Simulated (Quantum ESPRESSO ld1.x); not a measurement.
All-electron atom: Po LII in [Ar] 3d10 4s2 4p3. Calculated with ld1.x of Quantum ESPRESSO 7.5: Dirac Kohn-Sham, BLYP, spin-unpolarised, spherical densities, point nucleus; open shells are shared between the two j in proportion to 2j + 1.

Normalised radial functions P(r) = r R(r) (large component), r in bohr:

| r | 3p3/2 | 3d3/2 |
|---|---|---|
| 0.001745 | 0.0246 | 0.0006 |
| 0.002219 | 0.0380 | 0.0011 |
| 0.002821 | 0.0586 | 0.0018 |
| 0.003586 | 0.0895 | 0.0032 |
| 0.004522 | 0.1337 | 0.0056 |
| 0.005748 | 0.2003 | 0.0099 |
| 0.007308 | 0.2957 | 0.0178 |
| 0.00929 | 0.4284 | 0.0318 |
| 0.01181 | 0.6058 | 0.0566 |
| 0.01489 | 0.8217 | 0.0981 |
| 0.01893 | 1.0813 | 0.1708 |
| 0.02407 | 1.3458 | 0.2912 |
| 0.0306 | 1.5497 | 0.4818 |
| 0.0389 | 1.5897 | 0.7667 |
| 0.04905 | 1.3546 | 1.1451 |
| 0.06236 | 0.7326 | 1.6281 |
| 0.07928 | -0.2609 | 2.1365 |
| 0.1008 | -1.4192 | 2.5373 |
| 0.1281 | -2.3515 | 2.6624 |
| 0.1629 | -2.6626 | 2.3959 |
| 0.2054 | -2.2646 | 1.8058 |
| 0.2611 | -1.4227 | 1.0678 |
| 0.3319 | -0.6331 | 0.4691 |
| 0.422 | -0.1855 | 0.1412 |
| 0.5364 | -0.0324 | 0.0263 |
| 0.6765 | -0.0032 | 0.0029 |
| 0.86 | -0.0001 | 0.0001 |
| 1.093 | 0.0000 | 0.0000 |

3p3/2: eigenvalue -5838.8 eV, 1 radial node at r = 0.0749 bohr, <r> = 0.171 bohr, 90 % of the charge inside 0.256 bohr. 3d3/2: eigenvalue -5392.2 eV, 0 radial nodes, <r> = 0.148 bohr, 90 % of the charge inside 0.229 bohr.

Timing: the calculation behind this took 1.1 s (wall time) on one thread (processor not recorded).
